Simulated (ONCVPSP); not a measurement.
## Pseudopotential generation for Ir (Z = 77): ONCV, PBE, scalar-relativistic.

```
Element                 : iridium
Generator               : ONCVPSP 4.0.1
Type                    : optimised norm-conserving Vanderbilt (ONCV)
Functional              : PBE
Relativity              : scalar-relativistic
Frozen core             : [Kr] 4d10 4f14
Valence charge          : 17
Reference configuration : 5s2 5p6 5d7 6s1 (charge +1)
Partial waves           : 5s+6s: rc 1.25 bohr, ncon 3, nbas 8, qcut 11.4 1/bohr, 2 projectors; 5p: rc 1.90 bohr, ncon 4, nbas 7, qcut 5.8 1/bohr, 2 projectors, debl 0.9 Ha; 5d: rc 2.40 bohr, ncon 4, nbas 9, qcut 5.8 1/bohr, 2 projectors, debl 2.7 Ha
Local potential         : polynomial inside 1.00 bohr (lpopt 5, dvloc0 3 Ha)
Core correction         : Teter function, fcfact 3.5, rcfact 1.15
```

**Question.** Does this generation succeed?

**Answer.** No. ONCVPSP 4.0.1 stopped with "ERROR pspot: first pseudo wave function has node, program will stop": the optimised pseudo-wave of the first projector has a node, so the radial equation cannot be inverted for a potential. It happened in the s channel.

Time and hardware: the ONCVPSP run behind this lasted 0.33 s of wall time on one thread (processor not recorded).
